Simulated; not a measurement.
All-electron atom: Ac LIII in [Kr] 4d1.

All-electron calculation, scalar-relativistic Kohn-Sham, r2SCAN, spin-polarised, spherical densities, finite nucleus; open shells are filled with parallel spins first (spin-orbit coupling, left out, can overturn this in heavy ions); meta-GGA in the generalised Kohn-Sham scheme; Fermi nuclear charge, rms radius 5.6697 fm. Program: a radial shooting solver on a logarithmic mesh with Libxc functionals.

Energy parts (eV):
part                       energy
total                  -644471.34
kinetic                 755836.76
electron-nucleus      -1513746.11
Hartree                 122505.09
exchange-correlation     -9067.08

Orbitals (lengths in bohr, moments of r in powers of bohr; <r^-3> diverges for s and p1/2; r(90%) holds 90 % of the orbital's charge):
orbital,occ.,eigenvalue (eV),<r^4>,<r^2>,<r^-3>,r(90%)
1s up,1,-109885.8,2.336e-07,0.0002873,-,0.0265
1s down,1,-109885.8,2.336e-07,0.0002873,-,0.0265
2s up,1,-22573.62,0.00003233,0.004301,-,0.0938
2s down,1,-22571.32,0.00003232,0.004301,-,0.0938
2p up,3,-19407.34,0.00002848,0.003781,41390,0.0908
2p down,3,-19405.44,0.00002848,0.003781,41400,0.0908
3s up,1,-7613.260,0.001078,0.02685,-,0.224
3s down,1,-7612.540,0.001077,0.02685,-,0.224
3p up,3,-6715.906,0.001230,0.02819,10280,0.233
3p down,3,-6714.979,0.001228,0.02818,10280,0.233
3d up,5,-5921.090,0.0009184,0.02318,1177,0.217
3d down,5,-5919.319,0.0009177,0.02318,1176,0.217
4s up,1,-3571.023,0.01572,0.1065,-,0.435
4s down,1,-3565.384,0.01574,0.1066,-,0.435
4p up,3,-3238.694,0.01894,0.1162,3444,0.457
4p down,3,-3233.146,0.01896,0.1163,3441,0.457
4d up,1,-2920.222,0.01924,0.1152,390.6,0.461
4d down,0,-2914.573,0.01925,0.1152,390.7,0.461

The highest occupied level is 4d up at -2920.2 eV. The spin density at the nucleus is -24.33 e/bohr^3 (1s -1.72, 2s -43.26, 3s 8.15, 4s 12.50). The electron density at the nucleus is 5.312e+06 e/bohr^3 (large components only). Spin moment in Bohr magnetons: 1. Summed over all electrons, <r^2> = 1.512 bohr^2, which gives a Langevin (diamagnetic) susceptibility term of -1.2 x 10^-6 cm^3/mol. For comparison, the ionisation energy in NIST's Atomic Spectra Database is 2980 eV (theoretical). In exact Kohn-Sham theory the highest level is minus the ionisation energy, but local and semilocal functionals leave it too shallow, through self-interaction and a potential that decays too fast; potentials with the right tail come closer. The density falls to 0.001 e/bohr^3 at r = 0.85 bohr.

The calculation behind this took 0.14 s on one thread (processor not recorded).
